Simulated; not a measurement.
Program: an electronic-structure code. Geometries: PBE0-D4/def2-TZVP. ΔE: electronic, gas phase. CCSD(T)/CBS adds triple-zeta CCSD(T) − MP2 to the extrapolated MP2 energy (def2 sets, frozen cores). This one scheme is used for every species. DFT in def2-TZVPP. For Ga outer-core shells are correlated without core-valence functions, which leaves a few kJ/mol of doubt a bond. Scalar relativity is left out up to krypton. One conformer a species, not always the lowest.

`C[B](C)[GaH2]` + `OCCO` → `CB(C)CO` + `O[CH2][GaH2]`  (formal exchange of groups at a B–Ga bond)

Is it downhill or uphill in electronic energy at CCSD(T)/CBS, and by how much? (Best estimate.)

Computed: Nearly level: ΔE = -2.0 kJ/mol.

What do these levels give: PBE-D4, ωB97X-V, B2PLYP, r2SCAN, PBE0, HF/def2-TZVPP, CCSD/def2-TZVPP, CCSD(T)/def2-TZVPP, HF/def2-QZVPP, MP2/def2-QZVPP, HF/CBS(def2), MP2/CBS(def2)? (An estimate is asked.)

Computed: PBE-D4 1.8, ωB97X-V -4.3, B2PLYP -4.6, r2SCAN -1.3, PBE0 0.5, HF/def2-TZVPP -3.8, CCSD/def2-TZVPP -2.3, CCSD(T)/def2-TZVPP -1.7, HF/def2-QZVPP -4.6, MP2/def2-QZVPP -6.1, HF/CBS(def2) -4.8, MP2/CBS(def2) -6.0 kJ/mol.

Largest T1 diagnostic among the species: 0.012.

Wall-clock times of runs on species here (8 to 14 atoms): PBE-D4/def2-TZVPP single point (4 runs), 1.6 to 4.4 s each; PBE0-D4/def2-TZVP vibrational analysis (2 runs), 64 s to 1.8 min each. They ran on 2 to 4 threads of various AMD EPYC, Arm Neoverse and Intel Xeon processors. The hosts were shared, so the times are rough. The program was a development build.
